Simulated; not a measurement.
Geometry optimisation, DFT PBE-D3(BJ), scalar-relativistic, plane waves, PAW.

Input:

```yaml
crystal:
  lattice:
    - [7.53, 0.0, 0.0]
    - [-3.765, 6.521171, 0.0]
    - [0.0, 0.0, 12.0]
  atoms:
    - { symbol: B, position: [0.0, 0.0, 0.0833333] }
    - { symbol: "N", position: [0.2222222, 0.1111111, 0.0833333] }
    - { symbol: B, position: [0.0, 0.3333333, 0.0833333] }
    - { symbol: "N", position: [0.2222222, 0.4444444, 0.0833333] }
    - { symbol: B, position: [0.0, 0.6666667, 0.0833333] }
    - { symbol: "N", position: [0.2222222, 0.7777778, 0.0833333] }
    - { symbol: B, position: [0.3333333, 0.0, 0.0833333] }
    - { symbol: "N", position: [0.5555556, 0.1111111, 0.0833333] }
    - { symbol: B, position: [0.3333333, 0.3333333, 0.0833333] }
    - { symbol: "N", position: [0.5555556, 0.4444444, 0.0833333] }
    - { symbol: B, position: [0.3333333, 0.6666667, 0.0833333] }
    - { symbol: "N", position: [0.5555556, 0.7777778, 0.0833333] }
    - { symbol: B, position: [0.6666667, 0.0, 0.0833333] }
    - { symbol: "N", position: [0.8888889, 0.1111111, 0.0833333] }
    - { symbol: B, position: [0.6666667, 0.3333333, 0.0833333] }
    - { symbol: "N", position: [0.8888889, 0.4444444, 0.0833333] }
    - { symbol: B, position: [0.6666667, 0.6666667, 0.0833333] }
    - { symbol: "N", position: [0.8888889, 0.7777778, 0.0833333] }
    - { symbol: O, position: [0.6102444, 0.2007699, 0.19] }
    - { symbol: H, position: [0.6583857, 0.3422442, 0.2066667] }
    - { symbol: H, position: [0.4664234, 0.1317641, 0.2066667] }
basis:
  ecutwfc: 420.0
kpoints:
  mp_grid: { grid: [2, 2, 1] }
hamiltonian:
  xc: pbe
  dispersion: d3bj
scf:
  occupations: { method: gaussian, width: 0.05 }
  lower_state_search: "off"
relax:
  f_tol: 0.03
  max_steps: 60
  adjacent_minimum: "off"
```

Run as:

```bash
$ dft run input.yaml --threads 1 --pin off --max-ram 3072MiB --backend cpu --events-out ev --progress --plain --runs-dir out
```

Task: Where does it end, and by what steps?

Result: The run converged. The force dipped under the threshold on the way, but the program's further checks kept it going. Limits of this set-up: slab without dipole correction. After 35 steps the energy has fallen by 11.525 eV; H20 moved furthest, 2.02 Å. The start is strongly strained (largest force component 19 eV/Å), so its close contacts needn't be bonds. Parted: N8–O19, B15–O19.

```csv
step,energy less start (eV),largest force component (eV/Å),accepted
0,0.0000,19.408,yes
2,-9.1193,4.311,yes
4,-10.7077,1.043,yes
6,-11.2817,0.557,yes
8,-11.4718,0.298,yes
10,-11.4946,0.289,yes
12,-11.4983,0.212,yes
14,-11.5056,0.099,yes
16,-11.5076,0.041,yes
18,-11.5090,0.018,yes
20,-11.5107,0.215,yes
22,-11.5132,0.015,yes
24,-11.5142,0.131,yes
26,-11.5168,0.175,yes
28,-11.5194,0.160,yes
30,-11.5224,0.047,yes
32,-11.5244,0.099,yes
34,-11.5249,0.004,yes
35,-11.5255,0.028,yes
```

```xyz
21
Lattice="7.5300 0.0000 0.0000 -3.7650 6.5212 0.0000 0.0000 0.0000 12.0000" Properties=species:S:1:pos:R:3
B -0.002 0.048 0.768
N 1.253 0.773 0.771
B -1.257 2.222 0.767
N -0.002 2.947 0.769
B -2.512 4.396 0.764
N -1.257 5.121 0.765
B 2.505 0.046 0.774
N 3.763 0.774 0.801
B 1.252 2.223 0.770
N 2.508 2.947 0.770
B -0.002 4.396 0.769
N 1.253 5.121 0.768
B 5.022 0.047 0.775
N 6.273 0.773 0.767
B 3.764 2.227 0.770
N 5.018 2.947 0.760
B 2.509 4.397 0.768
N 3.763 5.121 0.766
O 3.798 1.015 4.028
H 3.055 1.582 4.287
H 3.705 0.926 3.063
```

Whether the end is a true minimum wasn't checked by a vibrational analysis.

Time of the run: 4.2 min on 1 thread of Arm Neoverse V1, with other jobs on the host, peak memory 0.69 GiB.
